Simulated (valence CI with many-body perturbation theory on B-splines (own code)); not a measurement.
# E1 line list for Es XIX

Method: configuration interaction combined with many-body perturbation theory (CI+MBPT): three valence electrons over a frozen Dirac-Fock core [Xe] 4f14 5d10, radial functions for each j: 8 s, 8 p, 9 d, 9 f, 6 g, 3 h, 2 i, with the one-electron correlation potential Σ1 (screened to all orders), the two-electron term Σ2, the three-electron term Σ3, Breit, model QED; selected single and double excitations, second order for the rest (own B-spline code, finite nucleus).

No measured spectrum was set against this ion. As an estimate, terms of the open shell hold to a few per cent of their energy, and close levels can change places; configurations with another count of f electrons can be misplaced by thousands of cm⁻¹. Core correlation moves these levels by up to 15000 cm⁻¹, and in measured spectra 5 to 20 % of such shifts remained as error; rates that hang on mixing are uncertain with them.

Lines 51 to 100 of 180 in falling wavelength, among levels below 458660 cm⁻¹, chosen from the strongest by gf and those to the six lowest levels. Wavelengths and rates use the calculated energies, so an error of 4000 cm⁻¹ moves a line at 478.6 Å by 1.9 % and its rate by three times that or more. Electric multipoles are in the length gauge, E1 and E2 with the static RPA response of the core. Weak lines are less certain than strong ones. Lines between different terms over intervals too small for the method are left out, as are lines whose strength nearly cancels. Where a level lies close to another of its J and parity, the split of strength between their lines is uncertain. The highest levels of a list are the least certain.

Levels are named by their leading jj configuration (3d3/2^4 stands for four electrons in 3d with j = 3/2), which in mixed levels can hold well under half, so a name can repeat and another be missing. Letters in brackets count levels of one name in rising energy.

| λ vac (Å) | Upper | Lower | A (s⁻¹) | S (a.u.) with core polarisation | S without |
| --- | --- | --- | --- | --- | --- |
| 478.6 | (5f7/2^2 6s) J=9/2 | (5f7/2 6s^2) J=7/2 | 3.15e+07 | 1.70e-02 | 2.54e-02 |
| 477.2 | (5f5/2 5f7/2^2) J=13/2 [b] | (5f5/2 5f7/2 6s) J=13/2 | 3.50e+07 | 2.63e-02 | 3.86e-02 |
| 475.4 | (5f5/2^2 6p1/2) J=3/2 | (5f5/2 6s 6p1/2) J=3/2 | 4.25e+07 | 9.02e-03 | 1.29e-02 |
| 474.0 | (5f5/2^2 5f7/2) J=11/2 [a] | (5f5/2^2 6s) J=9/2 | 1.37e+06 | 8.62e-04 | 1.25e-03 |
| 473.9 | (5f5/2 5f7/2^2) J=5/2 [b] | (5f5/2 6s 6p1/2) J=5/2 [b] | 8.54e+07 | 2.69e-02 | 3.99e-02 |
| 473.6 | (5f5/2^2 5f7/2) J=11/2 [b] | (5f5/2 5f7/2 6s) J=9/2 [b] | 3.87e+07 | 2.43e-02 | 3.59e-02 |
| 470.3 | (5f5/2 5f7/2^2) J=9/2 [a] | (5f5/2 5f7/2 6s) J=9/2 [b] | 9.77e+07 | 5.01e-02 | 7.40e-02 |
| 468.9 | (5f5/2^2 6p1/2) J=3/2 | (5f5/2 5f7/2 6s) J=1/2 | 5.44e+07 | 1.11e-02 | 1.63e-02 |
| 467.8 | (5f7/2^3) J=9/2 | (5f7/2^2 6s) J=7/2 | 1.29e+08 | 6.50e-02 | 9.60e-02 |
| 465.5 | (5f5/2^2 6p1/2) J=9/2 | (5f5/2 5f7/2 6s) J=7/2 [b] | 3.15e+07 | 1.57e-02 | 2.31e-02 |
| 464.6 | (5f5/2 5f7/2 6s) J=7/2 [b] | (5f5/2 6s^2) J=5/2 | 1.95e+06 | 7.73e-04 | 1.14e-03 |
| 464.6 | (5f5/2 5f7/2 6s) J=5/2 [a] | (5f5/2 6s^2) J=5/2 | 4.00e+07 | 1.19e-02 | 1.76e-02 |
| 463.6 | (5f7/2^3) J=9/2 | (5f5/2 6s 6p1/2) J=7/2 | 2.68e+07 | 1.32e-02 | 1.95e-02 |
| 462.2 | (5f5/2 5f7/2^2) J=7/2 [b] | (5f7/2^2 6s) J=9/2 | 2.66e+07 | 1.04e-02 | 1.53e-02 |
| 461.6 | (5f5/2^3) J=5/2 | (5f5/2^2 6s) J=3/2 | 5.12e+07 | 1.49e-02 | 2.19e-02 |
| 461.3 | (5f5/2^2 6p1/2) J=9/2 | (5f5/2 5f7/2 6s) J=9/2 [b] | 1.18e+08 | 5.72e-02 | 8.42e-02 |
| 460.1 | (5f5/2 6s 6p1/2) J=7/2 | (5f7/2 6s^2) J=7/2 | 2.75e+07 | 1.06e-02 | 1.58e-02 |
| 457.3 | (5f5/2^2 6p1/2) J=5/2 | (5f5/2 6s 6p1/2) J=5/2 [a] | 4.04e+07 | 1.14e-02 | 1.69e-02 |
| 456.7 | (5f5/2^2 5f7/2) J=5/2 [a] | (5f5/2^2 6s) J=5/2 | 5.46e+07 | 1.54e-02 | 2.26e-02 |
| 456.3 | (5f5/2^2 5f7/2) J=11/2 [b] | (5f5/2 5f7/2 6s) J=9/2 [a] | 4.31e+07 | 2.43e-02 | 3.58e-02 |
| 456.0 | (5f7/2^2 6s) J=7/2 | (5f7/2 6s^2) J=7/2 | 2.42e+07 | 9.07e-03 | 1.33e-02 |
| 453.1 | (5f5/2 5f7/2^2) J=9/2 [a] | (5f5/2 5f7/2 6s) J=9/2 [a] | 4.86e+07 | 2.23e-02 | 3.28e-02 |
| 452.6 | (5f5/2 5f7/2^2) J=3/2 [b] | (5f5/2 5f7/2 6s) J=5/2 [b] | 9.94e+07 | 1.82e-02 | 2.69e-02 |
| 452.5 | (5f5/2 5f7/2^2) J=13/2 [b] | (5f5/2 5f7/2 6s) J=11/2 [b] | 9.87e+07 | 6.32e-02 | 9.28e-02 |
| 451.1 | (5f5/2^2 5f7/2) J=5/2 [b] | (5f5/2 5f7/2 6s) J=7/2 [a] | 4.84e+07 | 1.32e-02 | 1.94e-02 |
| 450.6 | (5f5/2^2 5f7/2) J=9/2 | (5f5/2^2 6s) J=9/2 | 1.94e+05 | 8.78e-05 | 1.32e-04 |
| 449.9 | (5f5/2 6s 6p1/2) J=5/2 [b] | (5f7/2 6s^2) J=7/2 | 5.41e+07 | 1.46e-02 | 2.18e-02 |
| 449.5 | (5f5/2^2 5f7/2) J=3/2 [a] | (5f5/2^2 6s) J=3/2 | 1.16e+06 | 2.08e-04 | 2.98e-04 |
| 448.9 | (5f5/2^2 5f7/2) J=11/2 [b] | (5f5/2 5f7/2 6s) J=11/2 [a] | 3.72e+07 | 1.99e-02 | 2.95e-02 |
| 447.6 | (5f5/2 5f7/2^2) J=3/2 [b] | (5f5/2 6s 6p1/2) J=5/2 [a] | 7.31e+07 | 1.29e-02 | 1.91e-02 |
| 447.0 | (5f5/2^2 5f7/2) J=5/2 [a] | (5f5/2^2 6s) J=3/2 | 3.41e+07 | 9.01e-03 | 1.33e-02 |
| 446.9 | (5f5/2 5f7/2^2) J=5/2 [b] | (5f5/2 5f7/2 6s) J=3/2 [b] | 8.41e+07 | 2.22e-02 | 3.28e-02 |
| 446.3 | (5f7/2^3) J=9/2 | (5f7/2^2 6s) J=9/2 | 2.06e+07 | 9.02e-03 | 1.35e-02 |
| 445.9 | (5f5/2 5f7/2^2) J=9/2 [a] | (5f5/2 5f7/2 6s) J=11/2 [a] | 1.92e+07 | 8.41e-03 | 1.24e-02 |
| 444.9 | (5f5/2 6s 6p1/2) J=5/2 [a] | (5f5/2 6s^2) J=5/2 | 2.69e+08 | 7.02e-02 | 1.04e-01 |
| 444.9 | (5f5/2^2 6p1/2) J=9/2 | (5f5/2 5f7/2 6s) J=9/2 [a] | 5.81e+07 | 2.52e-02 | 3.73e-02 |
| 442.9 | (5f5/2 5f7/2^2) J=5/2 [a] | (5f5/2 5f7/2 6s) J=5/2 [a] | 9.28e+07 | 2.39e-02 | 3.51e-02 |
| 442.0 | (5f5/2 5f7/2 6s) J=3/2 [a] | (5f5/2 6s^2) J=5/2 | 4.95e+07 | 8.45e-03 | 1.26e-02 |
| 442.0 | (5f5/2^3) J=5/2 | (5f5/2^2 6s) J=7/2 | 7.49e+05 | 1.92e-04 | 2.77e-04 |
| 440.1 | (5f5/2 5f7/2 6s) J=5/2 [b] | (5f5/2 6s^2) J=5/2 | 5.39e+07 | 1.36e-02 | 2.04e-02 |
| 439.6 | (5f5/2 5f7/2^2) J=1/2 | (5f5/2^2 6s) J=1/2 | 2.94e+08 | 2.47e-02 | 3.64e-02 |
| 438.5 | (5f7/2^3) J=9/2 | (5f5/2 5f7/2 6s) J=11/2 [b] | 5.21e+07 | 2.17e-02 | 3.20e-02 |
| 438.2 | (5f5/2^2 6p1/2) J=5/2 | (5f5/2 5f7/2 6s) J=5/2 [a] | 1.88e+08 | 4.68e-02 | 6.91e-02 |
| 438.2 | (5f5/2^2 5f7/2) J=9/2 | (5f5/2^2 6s) J=7/2 | 3.58e+03 | 1.48e-06 | 1.91e-06 |
| 437.9 | (5f5/2^2 6p1/2) J=9/2 | (5f5/2 5f7/2 6s) J=11/2 [a] | 1.79e+07 | 7.42e-03 | 1.10e-02 |
| 437.6 | (5f5/2^2 5f7/2) J=7/2 [a] | (5f5/2^2 6s) J=9/2 | 1.73e+04 | 5.72e-06 | 8.07e-06 |
| 437.1 | (5f5/2 5f7/2^2) J=7/2 [a] | (5f5/2 5f7/2 6s) J=9/2 [a] | 2.47e+07 | 8.16e-03 | 1.21e-02 |
| 435.5 | (5f5/2 5f7/2^2) J=5/2 [b] | (5f5/2 5f7/2 6s) J=5/2 [b] | 4.19e+07 | 1.03e-02 | 1.52e-02 |
| 435.0 | (5f5/2^2 6p1/2) J=7/2 | (5f5/2 5f7/2 6s) J=9/2 [b] | 3.35e+08 | 1.09e-01 | 1.61e-01 |
| 434.7 | (5f7/2^2 6s) J=1/2 | (6s^2 6p1/2) J=1/2 | 6.58e+08 | 5.34e-02 | 8.08e-02 |

The calculation behind this needed 3.5 min of wall time on one thread of Arm Neoverse V1. The host was shared with other jobs, which can slow a run.
